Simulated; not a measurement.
The numbers below are computed, except where a source is named.
Species: Cf I. Configuration: [Rn] 5f10 7s2. Code: a radial shooting solver on a logarithmic mesh with Libxc functionals. Model: scalar-relativistic Kohn-Sham, XLYP, spin-polarised, spherical densities, point nucleus; open shells are filled with parallel spins first (spin-orbit coupling, left out, can overturn this in heavy ions).

Unscreened Slater integrals over Kohn-Sham orbitals (hartree). They are taken over the spin-up orbitals. Empty in this configuration: 6d.

| integral | value |
|---|---|
| F0(7s,7s) | 0.23169 |
| F0(7s,5f) | 0.29695 |
| G3(7s,5f) | 0.015491 |
| F0(7s,6p) | 0.28928 |
| G1(7s,6p) | 0.027281 |
| F0(7s,6d) | 0.23268 |
| G2(7s,6d) | 0.10051 |
| F0(5f,5f) | 0.77492 |
| F2(5f,5f) | 0.37786 |
| F4(5f,5f) | 0.24483 |
| F6(5f,5f) | 0.17914 |
| F0(5f,6p) | 0.61490 |
| F2(5f,6p) | 0.26823 |
| G2(5f,6p) | 0.17861 |
| G4(5f,6p) | 0.13040 |
| F0(5f,6d) | 0.32682 |
| F2(5f,6d) | 0.080830 |
| F4(5f,6d) | 0.039439 |
| G1(5f,6d) | 0.045529 |
| G3(5f,6d) | 0.031977 |
| G5(5f,6d) | 0.023495 |
| F0(6p,6p) | 0.54528 |
| F2(6p,6p) | 0.29620 |
| F0(6p,6d) | 0.31625 |
| F2(6p,6d) | 0.11834 |
| G1(6p,6d) | 0.11504 |
| G3(6p,6d) | 0.070512 |
| F0(6d,6d) | 0.23831 |
| F2(6d,6d) | 0.11122 |
| F4(6d,6d) | 0.069807 |

Derived for the open shells (J is the average intra-shell exchange parameter used in DFT+U). 5f: F4/F2 = 0.648, F6/F2 = 0.474, J = (286 F2 + 195 F4 + 250 F6)/6435 = 0.03117 hartree.

Timing: the calculation behind this needed 0.48 s on one thread (processor not recorded).
